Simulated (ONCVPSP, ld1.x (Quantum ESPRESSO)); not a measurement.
Hardness and transferability of assorted potentials

Generated with ld1.x 7.5 (TM, RRKJ, ultrasoft, PAW), atompaw 4.2 or ONCVPSP 4.0.1. The cutoff is in Ry: for ld1.x and atompaw files where the sum of valence levels is converged to 10 mRy in a Bessel basis, for ONCV files where the hardest occupied wave has 1 mHa per electron of residual kinetic energy. The error is the largest all-electron minus pseudo excitation energy over each file’s own test configurations (ionisations up to +4, promotions, holes and added fractions of an electron), all of which were solved. The labels leave out finer settings (local radius, basis sizes, second energies), which also bear on the numbers. Spin-polarised tests are not counted. The rows are a selection from randomly drawn settings: files with unsolved tests, undetermined cutoffs or missed reference levels are left out.

A true bound ghost makes a file unfit for plane-wave use even where its test errors are small: the radial tests pick states by their node count and pass the ghost by.

```csv
element,potential,cutoff (Ry),largest error (meV),bound ghosts
Al,"RRKJ, LDA (PZ), scalar-relativistic, rc 1.90/1.95/1.70 (spd), local smoothed, core correction yes, reference 3s2 3p1",12,+29,none
Si,"RRKJ, PBEsol, scalar-relativistic, rc 1.85/1.45/1.45 (spd), local s, core correction no, reference 3s2 3p2",40,+66,none
Ar,"ultrasoft, PBE, non-relativistic, rc 1.40/1.40/1.15 (spd), local smoothed, core correction yes, reference 3s2 3p4",30,+57,none
Ge,"TM, PBE, scalar-relativistic, rc 1.20/1.80/1.65 (spd), local d, core correction no, reference 4s1 4p0",50,+632,p
Hf,"ONCV, PBE, fully relativistic, rc 2.15/2.10/2.30/0.85 (spdf), local smoothed, core correction yes, reference 4f14 5s2 5p6 5d2 6s1.75 6p0.25, qcut 5.1/6.2/4.3/18.4, projectors 2/2/3/3",317,-57,s
Po,"TM, PBE, scalar-relativistic, rc 1.40/1.95 (sp), local s, core correction yes, reference 6s1 6p5",45,-316,none
```

(1) Fill in the row for O: ONCV, PBE, scalar-relativistic, rc 0.95/1.55/1.55 (spd), local s, core correction no, reference 2s2 2p4, qcut 6/9.4/5.7, projectors 0/1/1.

(2) Fill in the row for Es: TM, PBE, scalar-relativistic, rc 2.90/4.05/2.15 (spd), local p, core correction yes, reference 6d1 7s2 7p0.

Results:

(1) cutoff 393 Ry, largest error +884 meV, bound ghosts: none.

(2) cutoff 10 Ry, largest error -138 meV, bound ghosts: none.

Time and hardware: 8 timed runs behind this needed 0.69 to 26 s of wall time each (median 2.4 s), on one thread (processor not recorded).
